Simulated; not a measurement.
Values are calculated unless marked as measured or tabulated.
Species: neutral radium. Configuration: [Rn] 7s2. Level of theory: scalar-relativistic Kohn-Sham, B86b exchange with PBE correlation, spin-polarised, spherical densities, point nucleus (a radial shooting solver on a logarithmic mesh with Libxc functionals).

Normalised radial functions P(r) = r R(r), r in bohr:

| r | 5d |
|---|---|
| 0.0007831 | 0.0000 |
| 0.001276 | 0.0000 |
| 0.002078 | 0.0001 |
| 0.003386 | 0.0005 |
| 0.005471 | 0.0017 |
| 0.008913 | 0.0061 |
| 0.01452 | 0.0209 |
| 0.02347 | 0.0639 |
| 0.03823 | 0.1710 |
| 0.06227 | 0.3496 |
| 0.1014 | 0.4218 |
| 0.1639 | 0.0168 |
| 0.2671 | -0.6007 |
| 0.4351 | -0.1378 |
| 0.7031 | 0.9871 |
| 1.145 | 0.9689 |
| 1.866 | 0.2883 |
| 3.04 | 0.0241 |
| 4.912 | 0.0004 |
| 8.003 | 0.0000 |
| 13.04 | 0.0000 |

5d: eigenvalue -69.214 eV, 2 radial nodes at r = 0.166, 0.461 bohr, <r> = 0.996 bohr, 90 % of the charge inside 1.46 bohr.

Run time: the calculation behind this took 0.38 s (wall time) on one thread (processor not recorded).
